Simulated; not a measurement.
All-electron atom: Ca10+ in [Ne]. Calculated with a radial shooting solver on a logarithmic mesh with Libxc functionals: scalar-relativistic Kohn-Sham, BLYP, spin-polarised, spherical densities, finite nucleus; Fermi nuclear charge, rms radius 3.4776 fm.

Radial electron density D(r) = 4 pi r^2 rho(r):

r (bohr),D(r) (e/bohr)
0.004521,1.199
0.005477,1.688
0.00669,2.388
0.008171,3.343
0.009901,4.562
0.01209,6.208
0.01465,8.196
0.0179,10.70
0.02186,13.58
0.02649,16.53
0.03235,19.49
0.0392,21.81
0.04788,23.19
0.05848,23.15
0.07085,21.74
0.08654,19.38
0.1049,17.28
0.1281,16.47
0.1564,17.76
0.1895,20.44
0.2315,22.97
0.2805,23.13
0.3426,19.89
0.4185,14.04
0.5071,8.070
0.6193,3.455
0.7504,1.124
0.9166,0.2383
1.119,0.03195

D(r) has 2 maxima, at r = 0.0527, 0.259 bohr, and minima at 0.126 bohr, inside which lie 2.18 electrons.

Time and hardware: the calculation behind this took 0.11 s of wall time on one thread (processor not recorded).
